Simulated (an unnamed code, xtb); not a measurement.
One start relaxed at several levels (xtb for GFN2-xTB, else the unnamed code in def2-SVP; the unnamed code runs restricted): Al2(mu-OH)2F4 (intended: bonds 4 Al–F, 4 Al–O, 2 H–O), every atom displaced at random, sigma 0.10 A.

```xyz
10

Al    -0.0290     0.8673    -0.8736
Al     0.2392    -1.0153     0.9638
O     -1.1010     0.0914     0.3409
H     -2.1832     0.1987     0.7455
F      0.0463     2.5984    -0.5691
F     -0.8209     0.6496    -2.2823
O      1.2343    -0.0566    -0.4295
H      1.8523    -0.2758    -0.7996
F      0.8859    -0.5948     2.5425
F     -0.1236    -2.4630     0.3613
```
Charge 0, spin multiplicity 1.

PBE started from a stationary point reached with GFN2-xTB; PBE0 started from a stationary point reached with GFN2-xTB. The displaced start is C1, but that GFN2-xTB point has D2h symmetry, which a relaxation tends to keep; saddle points are then followed down their imaginary modes, and whether a run stops on one can hang on numerical noise. Bonds are judged by distance (1.2 times the sum of covalent radii, 1.32 for bridging hydrogen, 1.5 where pieces are held stiffly; atoms across a flat four-ring of two O, N, S or halogen bridges, and doubly bridged s-block atoms, are not joined).

| level | first stationary point | lowering from it (kcal/mol) | final structure | point group | Al–F bonds (Å) | Al–O bonds (Å) | O–H bonds (Å) | lowest mode (cm⁻¹) | rough cost (core-s, shared machine) |
|---|---|---|---|---|---|---|---|---|---|
| GFN2-xTB | minimum | 0.0 | same bonds | D2h | 1.637 | 1.806 | 0.956 | 52 | - |
| PBE | first-order saddle, 139i cm⁻¹ | 0.2 | same bonds | C2h | 1.671 | 1.852 | 0.971 | 58 | 400 (from a pre-relaxed start) |
| PBE0 | first-order saddle, 82i cm⁻¹ | 0.0 | same bonds | C2h | (withheld) | (withheld) | (withheld) | 58 | 600 (from a pre-relaxed start) |

Q: Estimate the withheld PBE0 entries.

A: 
- PBE0, Al–F bonds (Å): 1.657
- PBE0, Al–O bonds (Å): 1.835
- PBE0, O–H bonds (Å): 0.961
